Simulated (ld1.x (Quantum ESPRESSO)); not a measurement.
**Varying the TM potential for Nd (Z = 60)**

Base potential:

* Element: neodymium
* Generator: ld1.x (Quantum ESPRESSO) 7.5
* Type: norm-conserving Troullier–Martins (Kleinman–Bylander form)
* Functional: LDA (PZ)
* Relativity: scalar-relativistic
* Frozen core: [Kr] 4d10
* Valence charge: 14
* Reference configuration: 4f4 5s2 5p6 5d0 6s2 6p0
* Partial waves: 5s (bound): rc 2.10 bohr; 5p (bound): rc 2.30 bohr; 5d (bound, empty): rc 3.30 bohr; 4f (bound): rc 0.95 bohr
* Local potential: the f channel
* Core correction: Bessel-smoothed model core inside 0.45 bohr

Occupied shells without a wave of their own: 6s. They enter only through the test configuration that unscreens the potential, and ld1.x also counts them in the model core charge.

Cutoffs, loose and tight: the cutoffs (Ry, on a coarse ladder) from which the occupation-weighted sum of valence levels, in a spherical-Bessel basis at the reference potential, stays within 10 and 1 mRy of its value at 400 Ry. They do not see the model core or the augmentation charge, which bear on the density cutoff. Test errors are all-electron minus pseudo excitation energies from the reference, over the configurations 4f4 5s2 5p6 5d0 6s1 6p0; 4f4 5s2 5p6 5d0 6s0 6p0; 4f3 5s2 5p6 5d0 6s0 6p0; 4f4 5s2 5p6 5d0.5 6s1.5 6p0; 4f4 5s1 5p6 5d0 6s2 6p0; 4f5 5s2 5p6 5d0 6s0 6p0; 4f4 5s2 5p6 5d1 6s0 6p0 (two spin-polarised tests are not counted in the largest error). A dash means not determined; rows that change the core or the reference have their own tests. The largest error is taken over the tests solved by every variant that gives reliable tests at all: 4f3 5s2 5p6 5d0 6s0 6p0; 4f4 5s1 5p6 5d0 6s2 6p0; 4f4 5s2 5p6 5d0 6s0 6p0; 4f4 5s2 5p6 5d0 6s1 6p0; 4f4 5s2 5p6 5d0.5 6s1.5 6p0; 4f4 5s2 5p6 5d1 6s0 6p0.

With those shells counted twice in exchange and correlation these files are broken, and their errors move erratically; no question is asked of them.

A true bound ghost makes a file unfit for plane-wave use even where its test errors are small: the radial tests pick states by their node count and pass the ghost by. Where a test does run into it, the solver fails or the error is huge.

| change | outcome | cutoff, loose | cutoff, tight | bound ghosts | largest test error (meV) |
| --- | --- | --- | --- | --- | --- |
| base | generated | 300 Ry | over 300 Ry | s, p, d | -811 |
| all radii but the core radius scaled by about 1.42 (s 2.98, p 3.26, d 4.68, f 1.34 bohr) | failed: run_pseudo: Errors in PS-KS equation | – | – | – | – |
| functional PBE | generated | 300 Ry | over 300 Ry | s, p, d | -656 |
| reference 4f3 5s2 5p6 5d1 6s2 6p0 | generated | 300 Ry | over 300 Ry | s, p, d | -987 |
| core [Kr] 4d10 4f3, valence charge 11; reference 5s2 5p6 5d1 6s1.5 6p0.5; waves now 5s (bound): rc 2.40 bohr; 5p (bound): rc 2.65 bohr; 5f channel at 0.45 Ry: rc 3.25 bohr; 5d (bound): rc 3.25 bohr; local potential the d channel; core correction a·sin(br)/r model core, default radius (core density twice the valence density) | generated, misses its reference levels by 0.60 eV | 18 Ry | 35 Ry | none | +1097 |
| wave 4f (bound): rc 0.95 bohr becomes 4f (bound): rc 1.22 bohr | failed: run_pseudo: Errors in PS-KS equation | – | – | – | – |
| wave 5s (bound): rc 2.10 bohr becomes 5s (bound): rc 2.98 bohr | generated | 300 Ry | over 300 Ry | s, p, d | -1669 |
| core correction Bessel-smoothed model core inside 1.06 bohr | generated | 300 Ry | over 300 Ry | s, p, d | -809 |
| local potential all-electron potential smoothed inside 0.75 bohr (lloc = -1) | failed: run_pseudo: Errors in PS-KS equation | – | – | – | – |

Run times: 9 timed runs behind this (3 unconverged or failed) lasted 1.2 to 5.9 s of wall time each (median 3.9 s), on one thread (processor not recorded).
